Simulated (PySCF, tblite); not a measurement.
Species: C₅H₁₁FSi.
Z-matrix (Å and degrees, GFN2-xTB geometry), rows numbered from 1:
```
C 
Si  1  1.9038
C   2  1.9038  1  109.95
C   2  1.8864  1  108.98  3   119.47
C   4  1.3244  2  124.59  1   119.91
C   5  1.4969  4  125.59  2   179.93
F   6  1.3723  5  112.49  4     0.11
H   1  1.0866  2  111.49  3   -59.77
H   1  1.0861  2  111.27  3    60.26
H   1  1.0861  2  111.23  3  -179.77
H   2  1.4739  1  110.00  3  -121.22
H   3  1.0866  2  111.52  1    59.50
H   3  1.0861  2  111.25  1   -60.57
H   3  1.0860  2  111.24  1   179.55
H   4  1.0838  2  118.03  1   -60.11
H   5  1.0816  4  121.44  2    -0.03
H   6  1.0979  5  110.86  4  -119.29
H   6  1.0978  5  110.89  4   119.52
```

Method: CAM-B3LYP/def2-SVPD in PySCF (dipole) on a GFN2-xTB geometry, gas phase.

Take the most abundant isotopes and a rigid rotor. The values belong to one conformer with, in the numbering `[CH3:1][SiH:2]([CH3:3])/[CH:4]=[CH:5]/[CH2:6][F:7]`, C1–Si2–C4–C5 120°, C4–C5–C6–F7 0°.

Problem. What are A, B and C (cm⁻¹)?

Solution. Ia = 128.34, Ib = 591.15, Ic = 627.61 u·Å²; 505379 MHz·u·Å²/I gives 3938, 854.9 and 805.2 MHz, that is A = 0.13135, B = 0.02852, C = 0.02686 cm⁻¹.

Problem. What kind of rotor is it?

Solution. A near-prolate asymmetric top: κ = (2 × 854.9 − 3938 − 805.2)/(3938 − 805.2) = -0.97.

Problem. What does the inertial defect say?

Solution. Not planar: Δ = Ic − Ia − Ib = -91.88 u·Å². For a rigid frame Δ = −2 Σ m c², so Σ m c² = 45.94 u·Å² lies off the ab plane: 14.25 from hydrogen and 31.69 from heavier atoms. The atom farthest from that plane is 1.87 Å away.

Problem. List the rotational levels J(Ka,Kc) to J = 4 (K).

Solution. Above 0(0,0), as E/k:
J = 1: 1(0,1) 0.080, 1(1,1) 0.228, 1(1,0) 0.230
J = 2: 2(0,2) 0.239, 2(1,2) 0.385, 2(1,1) 0.392, 2(2,1) 0.836, 2(2,0) 0.836
J = 3: 3(0,3) 0.478, 3(1,3) 0.620, 3(1,2) 0.634, 3(2,2) 1.075, 3(2,1) 1.075, 3(3,1) 1.820, 3(3,0) 1.820
J = 4: 4(0,4) 0.796, 4(1,4) 0.934, 4(1,3) 0.958, 4(2,3) 1.393, 4(2,2) 1.394, 4(3,2) 2.139, 4(3,1) 2.139, 4(4,1) 3.183, 4(4,0) 3.183
The levels of one J sum to (2J + 1)J(J + 1)(A + B + C)/3.

Problem. Predict some low-J microwave lines.

Solution. The dipole components are |μa| = 0.37 D, |μb| = 0.00 D, |μc| = 1.32 D; the mirror of this Cs structure is the ac plane, so μb vanishes by symmetry and there are no b-type lines. The squared components, which scale the intensities, stand as 0.08 : 1.00 (a : c). Some lines, for components of 0.1 D or more:

```json
{"type": "a", "branch": "R", "J(Ka,Kc)": "1(0,1) ← 0(0,0)", "MHz": "1660", "lower level (cm⁻¹)": "0.000"}
{"type": "c", "branch": "Q", "J(Ka,Kc)": "2(1,2) ← 2(0,2)", "MHz": "3034", "lower level (cm⁻¹)": "0.166"}
{"type": "c", "branch": "Q", "J(Ka,Kc)": "1(1,1) ← 1(0,1)", "MHz": "3083", "lower level (cm⁻¹)": "0.055"}
{"type": "a", "branch": "R", "J(Ka,Kc)": "2(1,2) ← 1(1,1)", "MHz": "3271", "lower level (cm⁻¹)": "0.158"}
{"type": "a", "branch": "R", "J(Ka,Kc)": "2(0,2) ← 1(0,1)", "MHz": "3320", "lower level (cm⁻¹)": "0.055"}
{"type": "c", "branch": "R", "J(Ka,Kc)": "1(1,0) ← 0(0,0)", "MHz": "4793", "lower level (cm⁻¹)": "0.000"}
{"type": "c", "branch": "R", "J(Ka,Kc)": "2(1,1) ← 1(0,1)", "MHz": "6503", "lower level (cm⁻¹)": "0.055"}
{"type": "c", "branch": "Q", "J(Ka,Kc)": "2(2,1) ← 2(1,1)", "MHz": "9249", "lower level (cm⁻¹)": "0.272"}
{"type": "c", "branch": "R", "J(Ka,Kc)": "2(2,0) ← 1(1,0)", "MHz": "12620", "lower level (cm⁻¹)": "0.160"}
{"type": "c", "branch": "R", "J(Ka,Kc)": "2(2,1) ← 1(1,1)", "MHz": "12669", "lower level (cm⁻¹)": "0.158"}
```

Problem. Estimate the classical rotational partition function at 10 K, 25 K and 50 K.

Solution. Point group Cs, symmetry number σ = 1; q = (√π/σ)·√((kT/h)³/(ABC)), k/h = 20836.6 MHz/K: 3240 at 10 K, 12800 at 25 K, 36200 at 50 K.

Its GFN2-xTB frequencies are all real (lowest 24 cm⁻¹). No vibrational averaging or centrifugal distortion is included, and the geometry carries the error of its method. A rigid rotor knows nothing of internal rotation, which can split or shift real lines.

Wall time with 18 atoms in the input: TDDFT CAM-B3LYP/def2-SVPD in PySCF, 1.8 min, on one thread of Arm Neoverse N1. The hosts were shared, so the times are rough.
